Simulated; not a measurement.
Results of a calculation; reference values are marked as such.
Kr3+, 33 electrons, occupied as [Ar] 3d10 4s1.5 4p3 4f0.5 (fractional occupations, a model configuration). Level of theory: Dirac Kohn-Sham, PBEsol, spin-unpolarised, spherical densities, finite nucleus; open shells fill j = l - 1/2 first; Fermi nuclear charge, rms radius 4.1884 fm (a radial shooting solver on a logarithmic mesh with Libxc functionals).

Radial electron density D(r) = 4 pi r^2 rho(r):

```
   r/bohr * D(r) (the largest magnitude, 51.6, reaches the edge; | marks zero)
 0.001395 |*
 0.001875 | *
 0.002501 |  *
 0.003362 |    *
 0.004485 |      *
 0.006029 |           *
 0.008042 |                *
  0.01081 |                        *
  0.01442 |                                 *
  0.01939 |                                          *
  0.02586 |                                              *
  0.03477 |                                              *
  0.04637 |                                         *
  0.06234 |                                       *
  0.08382 |                                            *
   0.1118 |                                                      *
   0.1503 |                                                      *
   0.2005 |                                        *
   0.2695 |                               *
   0.3595 |                                    *
   0.4833 |                                     *
   0.6446 |                        *
   0.8667 |          *
    1.156 |     *
    1.554 |   *
    2.073 | *
    2.787 *
    3.747 *
    4.997 *
    6.719 *
    8.961 *
```

D(r) has 3 maxima, at r = 0.0292, 0.130, 0.432 bohr, and minima at 0.0604, 0.274 bohr, inside which lie 2.08, 11.04 electrons.

Run time: the calculation behind this took 0.11 s of wall time on one thread (processor not recorded).
